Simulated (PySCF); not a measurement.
Intended: GeTe, charge +1, doublet, geometry from GFN2-xTB (a state made from the parent by changing its charge; the spin is typed, not shown lowest) (all electrons, no relativity), PBE0/3-21G run with PySCF.

PySCF was given this input:
```python
from pyscf import gto, scf, dft

mol = gto.M(
    atom='''
Ge   -0.00000000   -0.00000000   -1.55418152
Te    0.00000000    0.00000000    0.95641940
''',
    basis='3-21g',
    charge=1,
    verbose=4,
)

mf = dft.UKS(mol)
mf.xc = 'pbe0'
mf.kernel()
```

The log (banner, timings and long lists left out):

```
Traceback (most recent call last):
  File "input.py", line 3, in <module>
    mol = gto.M(
          ^^^^^^
  File "site-packages/pyscf/gto/mole.py", line 119, in M
  File "site-packages/pyscf/gto/mole.py", line 2604, in build
  File "site-packages/pyscf/gto/mole.py", line 2392, in nelec
RuntimeError: Electron number 83 and spin 0 are not consistent
Note mol.spin = 2S = Nalpha - Nbeta, not 2S+1
```

**Question.** Diagnose this run.

**Answer.** spin was left out for an open shell. The program stops before any SCF cycle: `RuntimeError: Electron number 83 and spin 0 are not consistent`. Mend: spin=1.
```diff
     charge=1,
+    spin=1,
 )
```
The mended run converges to -8651.30208 Eh, with the hole in a σ orbital (²Σ⁺); the π-hole state (²Π) was not tried and may lie lower.
